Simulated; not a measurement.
Reaction (formal exchange of groups at the Al–C bond): `CC[CH](F)[AlH2]` + `CBC` → `C[B](C)[AlH2]` + `CCCF`

Isolated molecules relaxed with PBE0-D4/def2-TZVP; ΔE leaves out vibrations. CCSD(T)/CBS adds triple-zeta CCSD(T) − MP2 to the extrapolated MP2 energy (def2 sets, frozen cores). DFT in def2-TZVPP. B3LYP here is the variant with VWN-RPA as its local correlation; programs differ in this. One conformer a species, not always the lowest.

Is it downhill or uphill in electronic energy at CCSD(T)/CBS, and by how much? (Estimate.)

The program gave: Uphill: ΔE = +6.0 kJ/mol.

What do these levels give: PBE-D4, B3LYP-D4, ωB97X-V, ωB97M-V, B2PLYP, r2SCAN, HF/def2-TZVPP, SCS-MP2/def2-TZVPP, MP2/def2-QZVPP, SCS-MP2/def2-QZVPP, MP2/CBS(def2), CCSD/CBS(def2)? (Estimate.)

The calculation gave: PBE-D4 1.0, B3LYP-D4 8.3, ωB97X-V 6.8, ωB97M-V 11.6, B2PLYP 8.8, r2SCAN 6.1, HF/def2-TZVPP 4.9, SCS-MP2/def2-TZVPP 8.6, MP2/def2-QZVPP 10.6, SCS-MP2/def2-QZVPP 9.7, MP2/CBS(def2) 11.3, CCSD/CBS(def2) 5.7 kJ/mol.

Largest T1 diagnostic among the species: 0.011.

Wall times of runs on species here (10 to 13 atoms): PBE-D4/def2-TZVPP single point (4 runs), 1.7 to 4 s each; CCSD(T)/def2-TZVPP single point (4 runs), 36 s to 9.5 min each. They ran on 2 to 4 threads of Arm Neoverse V1 or Intel Xeon Platinum 8175M (where recorded). Some hosts were shared with other jobs. The program was a development build.
